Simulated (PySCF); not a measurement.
A mixed set of molecules.

All values: CAM-B3LYP/def2-SVPD (PySCF) at GFN2-xTB geometries, gas phase, one conformer each. Core orbitals are frozen in the response; Δα² is half the sum of the squared differences of the principal polarisabilities.

(1) Rank by mean static polarisability, highest first.
A. `CN(C)[SiH2]C#N`
B. `C1=NNC[C@H]1[SiH3]`
C. `C/C(=N\N=C/C)C=C`
D. `[O-][N+]1=CC=C(C(F)F)C=C1`
E. `O=C(Cl)/C(=C/Cl)C(F)(F)F`
F. `[SiH3]F`

(2) Rank by dipole moment, highest first.
A. `[CH3:1][N:2]([CH3:3])[SiH2:4][C:5]#[N:6]` with C1–N2–Si4–C5 78°
B. `[CH3:1][CH2:2][C@@:3]([CH3:4])([F:5])[C:6](=[O:7])[F:8]` with C1–C2–C3–C4 180°, C2–C3–C6–O7 67°
C. `[O:1]=[C:2]([Cl:3])/[C:4](=[CH:5]/[Cl:6])[C:7]([F:8])([F:9])[F:10]` with O1–C2–C4–C5 -1°
D. `[O-:1][n+:2]1[cH:3][cH:4][c:5]([CH:6]([F:7])[F:8])[cH:9][cH:10]1` with C4–C5–C6–F7 -121°
E. `F[SiH3]`
F. `[CH2:1]=[CH:2]/[C:3]([CH3:4])=[N:5]/[N:6]=[CH:7]\[CH3:8]` with C1–C2–C3–C4 1°, C3–N5–N6–C7 -103°

## Answers

(1) C (14.96 Å³), D (12.77 Å³), E (12.30 Å³), B (11.09 Å³), A (10.73 Å³), F (4.07 Å³).

(2) A (4.01 D), B (2.84 D), D (2.64 D), F (2.19 D), C (2.03 D), E (1.72 D).

All values together:

| SMILES | formula | μ (D) | HOMO (eV) | LUMO (eV) | α (Å³) | Δα (Å³) | electrons | α per electron (Å³) |
| --- | --- | --- | --- | --- | --- | --- | --- | --- |
| O=C(Cl)/C(=C/Cl)C(F)(F)F | C4HCl2F3O | 2.03 | -10.26 | -1.97 | 12.30 | 8.14 | 94 | 0.131 |
| [O-][n+]1ccc(C(F)F)cc1 | C6H5F2NO | 2.64 | -8.07 | -0.88 | 12.77 | 9.08 | 74 | 0.173 |
| CC[C@@](C)(F)C(=O)F | C5H8F2O | 2.84 | -10.63 | 0.31 | 9.44 | 0.74 | 64 | 0.148 |
| F[SiH3] | FH3Si | 1.72 | -11.34 | 0.73 | 4.07 | 0.33 | 26 | 0.156 |
| C[C@@]1(F)CC[C@H](F)O1 | C5H8F2O | 3.88 | -10.81 | 1.13 | 9.21 | 1.67 | 64 | 0.144 |
| [SiH3][C@H]1C=NNC1 | C3H8N2Si | 2.37 | -7.37 | 1.03 | 11.09 | 3.16 | 54 | 0.205 |
| C=C/C(C)=N/N=C\C | C6H10N2 | 2.19 | -7.55 | 0.14 | 14.96 | 12.96 | 60 | 0.249 |
| F[C@H]1C=CCOC1 | C5H7FO | 1.81 | -9.04 | 0.94 | 9.07 | 3.09 | 54 | 0.168 |
| CN(C)[SiH2]C#N | C3H8N2Si | 4.01 | -8.41 | 0.41 | 10.73 | 2.31 | 54 | 0.199 |

Conformers: `[O:1]=[C:2]([Cl:3])/[C:4](=[CH:5]/[Cl:6])[C:7]([F:8])([F:9])[F:10]` with O1–C2–C4–C5 -1°; `[O-:1][n+:2]1[cH:3][cH:4][c:5]([CH:6]([F:7])[F:8])[cH:9][cH:10]1` with C4–C5–C6–F7 -121°; `[CH3:1][CH2:2][C@@:3]([CH3:4])([F:5])[C:6](=[O:7])[F:8]` with C1–C2–C3–C4 180°, C2–C3–C6–O7 67°; `[CH3:1][C@@:2]1([F:3])[CH2:4][CH2:5][C@H:6]([F:7])[O:8]1` with C1–C2–C4–C5 140°, C2–C4–C5–C6 -1°, C4–C5–C6–F7 104°, C5–C6–O8–C2 29°; `[SiH3:1][C@H:2]1[CH:3]=[N:4][NH:5][CH2:6]1` with Si1–C2–C3–N4 109°, C3–N4–N5–C6 14°, N4–N5–C6–C2 -19°, Si1–C2–C6–N5 -100°; `[CH2:1]=[CH:2]/[C:3]([CH3:4])=[N:5]/[N:6]=[CH:7]\[CH3:8]` with C1–C2–C3–C4 1°, C3–N5–N6–C7 -103°; `[F:1][C@H:2]1[CH:3]=[CH:4][CH2:5][O:6][CH2:7]1` with F1–C2–C3–C4 141°, C3–C4–C5–O6 10°, C4–C5–O6–C7 -43°, C5–O6–C7–C2 65°; `[CH3:1][N:2]([CH3:3])[SiH2:4][C:5]#[N:6]` with C1–N2–Si4–C5 78°.

**Question.** How closely does the mean polarisability follow the number of electrons in this set?

**Answer.** The correlation coefficient is 0.69; α per electron runs from 0.131 to 0.249 Å³.

Run times: 9 timed runs behind this (TDDFT CAM-B3LYP/def2-SVPD; inputs of 5 to 18 atoms) needed 1.9 s to 2.3 min of wall time each (median 43 s), on one thread of various Arm Neoverse and Intel Xeon processors (where recorded). Some hosts were shared with other jobs.
